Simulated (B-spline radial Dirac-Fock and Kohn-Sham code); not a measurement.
Elastic scattering of 53.3 eV electrons by atomic protactinium

Method: relativistic (Dirac) partial waves in the static field of the Dirac-Fock atom with Furness-McCarthy exchange, without polarisation or absorption potentials. Computed with a radial finite-basis atomic code. Below a few hundred eV the neglected polarisation potential matters, most of all at small angles.

```
θ (°)  dσ/dΩ (Å²/sr)  Sherman function
    0           62.5             0.000
  0.5           62.4             0.000
    1           62.1             0.001
    2           61.2             0.002
    4           57.6             0.003
    8           45.5             0.007
   12           31.1             0.013
   16           18.7             0.021
   24           4.86             0.050
   32          0.880             0.061
   45          0.202            -0.468
   60         0.0643            -0.308
   75          0.127             0.647
   90         0.0437             0.894
  105          0.187            -0.395
  120          0.790            -0.116
  135          0.447            -0.054
  150          0.104             0.064
  165           1.87            -0.004
  180           3.37             0.000
```

Problem. What integrated cross sections go with this distribution?

Solution. The total elastic cross section is 16.5 Å², the first transport cross section 5.72 Å² and the second, weighted with (3/2) sin²θ, 4.15 Å². The mean deflection is ⟨1 − cos θ⟩ = 0.347, and 18 % of the collisions scatter beyond 90°.

On this grid of angles the cross section has minima near 60°, 90°, 150°, from interference among the few low partial waves with large phase shifts.
